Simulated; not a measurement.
`CS[SiH](O)F` + `BC(=C)C[SiH3]` → `O[SiH](F)C[SiH3]` + `BC(=C)SC`  (redistribution)

Gas-phase electronic energies from the program, PBE0-D4/def2-TZVP geometries. CCSD(T)/CBS adds triple-zeta CCSD(T) − MP2 to the extrapolated MP2 energy (def2 sets, frozen cores). Functionals use def2-TZVPP. B3LYP here is the variant with VWN-RPA as its local correlation; programs differ in this. Each species was taken in one conformer, which may not be the lowest.

```
             level  ΔE (kcal/mol)
         r2SCAN-D4           10.3
          B3LYP-D4           11.0
              PBE0           10.8
     HF/def2-TZVPP           12.9
SCS-MP2/def2-TZVPP           11.0
   CCSD/def2-TZVPP           11.2
     HF/def2-QZVPP           12.9
     MP2/CBS(def2)           11.1
```

Task: What does CCSD(T)/CBS give? (Estimate.)

Result: Computed: +11.0 kcal/mol. The listed levels differ from it by -0.7, 0.0, -0.2, 1.9, 0.0, 0.2, 1.9, 0.1 kcal/mol.

Largest T1 diagnostic among the species: 0.012.

From PBE to PBE0 (25 % exact exchange), in def2-TZVPP and without D4, ΔE moves by +0.8 kcal/mol. In def2-TZVPP, CCSD(T) changes the Hartree–Fock value by −2.2 kcal/mol (the triples alone add −0.5 kcal/mol) and MP2 changes it by −2.0 kcal/mol.

CCSD(T)/CBS has its own doubt, a few kJ/mol and more with outer-core shells, so smaller differences from it don't rank the levels.

Wall times of runs on species here (10 to 14 atoms): PBE0-D4/def2-TZVPP single point (4 runs), 2.1 to 5.5 s each; r2SCAN-D4/def2-TZVPP single point (4 runs), 2.9 to 7.5 s each; PBE0-D4/def2-TZVP relaxation (4 runs), 25 to 72 s each; PBE0-D4/def2-TZVP vibrational analysis, 3.2 min. They ran on 4 threads of Arm Neoverse V1 or Intel Xeon 6975P-C. The hosts were shared with other jobs. The program was a development build.
